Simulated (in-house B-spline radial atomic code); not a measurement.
Successive ionisation energies of copernicium; each step leads to the configuration of the next row (after the last: [Ne] 3s2 3p5). Dirac energy differences include first-order Breit, QED and recoil terms. NIST's values go from ground level to ground level; the uncertainty of those that are theory runs from under 0.1 % in few-electron ions to several per cent in heavy many-electron ones. Computed with a B-spline radial code for spherical atoms: Dirac-Hartree-Fock, average of the configuration, finite nuclei.

For ions that NIST doesn't list, the configuration is carried over from the isoelectronic series.

| ion | configuration | ionisation energy (eV) | highest orbital | largest mean radius (bohr) |
| --- | --- | --- | --- | --- |
| Cn86+ | [Ar] 3d8 | 12905.3 | 3d5/2 | 0.11761 |
| Cn87+ | [Ar] 3d7 | ? | ? | ? |
| Cn88+ | [Ar] 3d6 | 13359.0 | 3d5/2 | 0.11673 |
| Cn89+ | [Ar] 3d5 | 13588.4 | 3d5/2 | 0.11629 |
| Cn90+ | [Ar] 3d4 | 13819.4 | 3d5/2 | 0.11585 |
| Cn91+ | [Ar] 3d3 | ? | ? | ? |
| Cn92+ | [Ar] 3d2 | 14286.5 | 3d5/2 | 0.11499 |
| Cn93+ | [Ar] 3d1 | 14522.6 | 3d5/2 | 0.11456 |
| Cn94+ | [Ne] 3s2 3p6 | 16476.9 | 3p3/2 | 0.11413 |

(1) Fill in the row of Cn87+.

(2) Fill in the row of Cn91+.

Results:

(1) ionisation energy (eV): 13131.3; highest orbital: 3d5/2; largest mean radius (bohr): 0.11717.

(2) ionisation energy (eV): 14052.1; highest orbital: 3d5/2; largest mean radius (bohr): 0.11542.

Timing: 10 timed runs behind this took 0.32 to 0.81 s of wall time each (median 0.45 s), on one thread (processor not recorded).
